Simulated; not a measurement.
Reactions of AsH$_{5}$OSi, SMILES `[SiH3]O[AsH2]`.

Program: an electronic-structure code. Geometries: PBE0-D4/def2-TZVP. ΔE: electronic, gas phase. CBS: MP2 limit from def2 TZ/QZ plus the TZ coupled-cluster correction, frozen cores. This one scheme is used for every species. DFT in def2-TZVPP. B3LYP here is the variant with VWN-RPA as its local correlation; programs differ in this. For As, Se outer-core shells are correlated without core-valence functions, which leaves a few kJ/mol of doubt a bond. Scalar relativity is left out up to krypton. One conformer a species, not always the lowest.

```csv
reaction,CCSD(T)/def2-SVP (kJ/mol),HF/CBS(def2) (kJ/mol),ωB97X-V (kJ/mol),B3LYP-D4 (kJ/mol),CCSD(T)/CBS(def2) (kJ/mol)
`[SiH3]O[AsH2]` + `C[SiH3]` → `C[SiH2][AsH2]` + silanol,-50,-37,-52,-51,-61
`[SiH3]O[AsH2]` + `C[SeH]` → `C[Se][AsH2]` + silanol,-52,-49,-56,-61,-64
`[SiH3]O[AsH2]` + `CO[AsH2]` → `CO[AsH][SiH3]` + `O[AsH2]`,79,102,77,76,76
`[SiH3]O[AsH2]` + `N=C(O)F` → `N=C(F)O[SiH3]` + `O[AsH2]`,39,34,29,29,27
```

Largest T1 diagnostic: 0.013, for `N=C(F)O[SiH3]`.

Wall-clock times of runs on species here: PBE0-D4/def2-TZVP vibrational analysis (11 runs), 18 s to 13 min each. They ran on 2 to 4 threads of various Arm Neoverse and Intel Xeon processors (where recorded). Some shared hosts; development build.
